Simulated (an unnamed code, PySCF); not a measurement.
Pulling on the Ga1–H2 bond in FGaH4O (SMILES O.[F][GaH2]) (multiplicity 1 held, fragments rigid). Energies count from the point at 1.557 Å.
Geometry at that point (charge 0, multiplicity 1):
```json
[
 {"atom": "Ga", "x (Å)": "0.3546", "y (Å)": "-0.4193", "z (Å)": "-0.0457"},
 {"atom": "H", "x (Å)": "0.6278", "y (Å)": "-1.1926", "z (Å)": "1.2783"},
 {"atom": "H", "x (Å)": "1.2666", "y (Å)": "-0.1870", "z (Å)": "-1.2956"},
 {"atom": "F", "x (Å)": "-1.4140", "y (Å)": "-0.2832", "z (Å)": "-0.4327"},
 {"atom": "O", "x (Å)": "0.0384", "y (Å)": "1.6280", "z (Å)": "0.6115"},
 {"atom": "H", "x (Å)": "-0.9085", "y (Å)": "1.5997", "z (Å)": "0.3859"},
 {"atom": "H", "x (Å)": "0.4416", "y (Å)": "2.3020", "z (Å)": "0.0500"}
]
```

R- and RO- levels are restricted; in cc, def2 and unpolarised 6-31G sets they are followed outwards from rest. Active spaces are followed from a long bond inwards. Left out are points that failed, MP2 points in a non-variational dive below the minimum, coupled-cluster points behind a sign of a changed root (a jump of the amplitudes, or a one-step jump against full CI or MRCI), small-basis points behind a change of solution, and semi-empirical points at long bonds. Curves can end on different states.

Cores are frozen in the correlated methods. Filled d and f shells under p-block atoms count as core. Rows in LANL2DZ carry no dispersion term and start afresh at each structure. LANL2DZ brings its own core potentials from Na on.

The values were computed with the unnamed code; PySCF for LANL2DZ rows. Each number belongs to the level named beside it.

Energies in kcal/mol.

| R (Å) | R-B3LYP/LANL2DZ | R-B3LYP/cc-pVTZ | CASSCF(2,2)/cc-pVTZ | SC-NEVPT2 on CASSCF(2,2)/cc-pVTZ | FIC-MRCISD+Q on CASSCF(2,2)/cc-pVTZ |
|---|---|---|---|---|---|
| 1.246 | 26.4 | 26.1 | 30.5 | 29.5 | 29.3 |
| 1.402 | 5.5 | 5.1 | 6.9 | 6.5 | 6.2 |
| 1.557 | 0.0 | 0.0 | 0.0 | 0.0 | 0.0 |
| 1.713 | 2.8 | 3.4 | 1.9 | 2.4 | 2.7 |
| 1.869 | 10.0 | 11.0 | 8.3 | 9.2 | 10.0 |
| 2.103 | 24.5 | 25.5 | 21.2 | 22.8 | 24.2 |
| 2.336 | 40.0 | 40.6 | 34.6 | 36.9 | (withheld) |
| 2.726 | 63.7 | 62.9 | 53.2 | 56.6 | 59.5 |
| 3.115 | 83.0 | 80.4 | 65.4 | 69.7 | 73.3 |
| 3.582 | 99.9 | 95.5 | 72.8 | 77.7 | 81.7 |
| 4.205 | left out | 108.2 | 76.0 | 81.2 | (withheld) |
| 4.984 | left out | 116.8 | 76.8 | 82.1 | 86.3 |

**Question.** Some entries are withheld; supply them.

**Answer.** 
- 2.336, FIC-MRCISD+Q on CASSCF(2,2)/cc-pVTZ: 38.9
- 4.205, FIC-MRCISD+Q on CASSCF(2,2)/cc-pVTZ: 85.3

Doubts at one or more of the structures used: a restricted determinant that unrestricted orbitals would lower (R-B3LYP/cc-pVTZ).
